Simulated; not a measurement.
Computed with an electronic-structure code on PBE0-D4/def2-TZVP structures; ΔE is electronic, products minus reactants. CBS: MP2 limit from def2 TZ/QZ plus the TZ coupled-cluster correction, frozen cores. This one scheme is used for every species. DFT in def2-TZVPP. Each species was taken in one conformer, which may not be the lowest.

Consider the substitution at a C–N bond: `O=CN[SiH3]` + `C#CO` → `C#COC=O` + `N[SiH3]`.

Q: Is it downhill or uphill in electronic energy at CCSD(T)/CBS, and by how much? (An estimate is asked.)

A: the program gave: Uphill: ΔE = +8.9 kcal/mol.

Q: What do these levels give: B97M-V, CAM-B3LYP-D4, ωB97M-V, revPBE, r2SCAN0, RPA@PBE/def2-TZVPP? (An estimate is asked.)

A: The calculation gave: B97M-V 8.9, CAM-B3LYP-D4 9.1, ωB97M-V 9.3, revPBE 8.8, r2SCAN0 9.9, RPA@PBE/def2-TZVPP 8.2 kcal/mol.

Largest T1 diagnostic among the species: 0.016.

From BLYP to BHLYP (50 % exact exchange), in def2-TZVPP and without D4, ΔE moves by +1.3 kcal/mol. Leaving LDA and LC-ωPBE aside and taking each functional with its dispersion term where it has one, the values, not all of them listed here, spread over 1.7 kcal/mol, from B2PLYP to PBE0-D4. LDA lies +1.3 kcal/mol from PBE without D4.

Wall times of runs on species here (5 to 9 atoms): PBE0-D4/def2-TZVPP single point (4 runs), 0.45 to 3.6 s each; PBE0-D4/def2-TZVP vibrational analysis (3 runs), 10 s to 1.8 min each. They ran on 2 to 4 threads of Arm Neoverse V2 (where recorded). Some hosts were shared, so the times are rough. The program was a development build.
